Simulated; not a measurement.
A set of 12 reactions (group exchange), with CCSD(T)/CBS values in kJ/mol:

| reaction | ΔE |
| --- | --- |
| `BB(O)N=C` + CH₄ → `BB(C)O` + `C=N` | 70.4 |
| `[NH2][InH][Cl]` + CH₃NH₂ → `N[CH2][InH][NH2]` + HCl | 162.9 |
| `O[SiH](F)[SiH2]Cl` + CH₄ → `C[SiH](F)[SiH2]Cl` + H₂O | 105.1 |
| `[CH3][Al]([CH3])[CH2]Cl` + `[AlH3]` → `[CH3][Al]([AlH2])[CH2]Cl` + CH₄ | -10.4 |
| `[CH3][GeH2][SiH2]Cl` + `O[SiH2]F` → `O[SiH](F)[SiH2]Cl` + `[CH3][GeH3]` | 29.1 |
| `N[SiH](Cl)O[SiH3]` + `CCNCC` → `CC[SiH](Cl)O[SiH3]` + `CCNN` | 164.4 |
| `CB([SiH3])BCl` + CH₄ → `CBB(C)[SiH3]` + HCl | 95.8 |
| `C[SiH](F)O[SiH2]O` + `CCF` → `CC(C)F` + `O[SiH2]O[SiH2]F` | 38.1 |
| `[NH]=[Nb]([F])([F])[F]` + CH₄ → `[CH3][Nb](=[NH])([F])[F]` + H–F | 169.8 |
| `N#CC(F)CO` + SiH₄ → `OCC(F)[SiH3]` + `C#N` | -5.2 |
| `C=C[SiH2][SiH2]S` + GeH₄ → `S[SiH2][SiH2][GeH3]` + `C=C` | -23.6 |
| `[BH2][GaH][CH2]CF` + `CF` → `[BH2][GaH][CH3]` + `FCCF` | -1.5 |

Program: an electronic-structure code. Geometries: PBE0-D4/def2-TZVP. ΔE: electronic, gas phase. CCSD(T)/CBS adds triple-zeta CCSD(T) − MP2 to the extrapolated MP2 energy (def2 sets, frozen cores). This one scheme is used for every species. DFT in def2-TZVPP. B3LYP here is the variant with VWN-RPA as its local correlation; programs differ in this. def2 core potentials past Kr. For Ga, Ge, In, Nb outer-core shells are correlated without core-valence functions, which leaves a few kJ/mol of doubt a bond. Scalar relativity is left out up to krypton. One conformer a species, not always the lowest. Close contacts that the SMILES don't draw, and that count in the energies: Cl···Al 2.50 Å in `[CH3][Al]([CH3])[CH2]Cl`; Cl···Al 2.50 Å in `[CH3][Al]([AlH2])[CH2]Cl`.

Q: Give the mean, mean absolute and largest difference (level minus CCSD(T)/CBS, kJ/mol) for: PBE0-D4, B3LYP-D4, ωB97M-V, PBE, r2SCAN, B3LYP, HF/def2-TZVPP, SCS-MP2/def2-TZVPP, CCSD/def2-TZVPP, CCSD(T)/def2-TZVPP, MP2/def2-QZVPP, SCS-MP2/def2-QZVPP, HF/CBS(def2), CCSD/CBS(def2). (An estimate is asked.)

A: the program gave:
```
             level  mean  mean absolute  largest
           PBE0-D4  -1.0            5.5    -10.7
          B3LYP-D4   2.9            5.2     17.3
           ωB97M-V   2.9            4.6     14.4
               PBE  -1.8            8.0     16.8
            r2SCAN   3.5            5.4     23.0
             B3LYP   3.6            6.2     23.2
     HF/def2-TZVPP   8.9           11.6     40.0
SCS-MP2/def2-TZVPP   4.0            4.5      8.9
   CCSD/def2-TZVPP   0.9            1.8      5.9
CCSD(T)/def2-TZVPP   0.6            1.9      5.3
    MP2/def2-QZVPP   3.3            3.4      7.6
SCS-MP2/def2-QZVPP   3.8            4.2      7.1
      HF/CBS(def2)   9.1           12.0     39.9
    CCSD/CBS(def2)   0.4            1.3      4.8
```

The largest T1 diagnostic in the set is 0.021, for `[NH]=[Nb]([F])([F])[F]` (customary mark 0.02).

CCSD(T)/CBS is a level of theory with its own doubt, and the functionals carry their triple-zeta basis error, so these figures describe this set and don't rank the functionals.

Wall-clock times of runs on species here (2 to 16 atoms): PBE0-D4/def2-TZVPP single point (42 runs), 0.15 to 7.5 s each on 2 to 4 threads, plus one NVIDIA H100 GPU for 3 of the runs; B97M-V/def2-TZVPP single point (30 runs), 0.45 to 15 s each on 2 to 4 threads, plus one NVIDIA H100 GPU for 2 of the runs; CCSD(T)/def2-QZVPP single point (13 runs), 0.75 to 33 s each on 2 threads, plus one NVIDIA H100 GPU for 3 of the runs; MP2/def2-QZVPP single point (29 runs), 3.9 to 53 s each on 2 to 4 threads, plus one NVIDIA H100 GPU for 3 of the runs; PBE0-D4/def2-TZVP relaxation (42 runs), 0.65 s to 3.5 min each on 2 to 4 threads, plus one NVIDIA H100 GPU for 3 of the runs; PBE0-D4/def2-TZVP vibrational analysis (29 runs), 0.8 s to 5.3 min each on 2 to 4 threads, plus one NVIDIA H100 GPU for 2 of the runs. They ran on various AMD EPYC, Arm Neoverse and Intel Xeon processors (where recorded). Some hosts and some GPUs were shared, and the program was a development build.
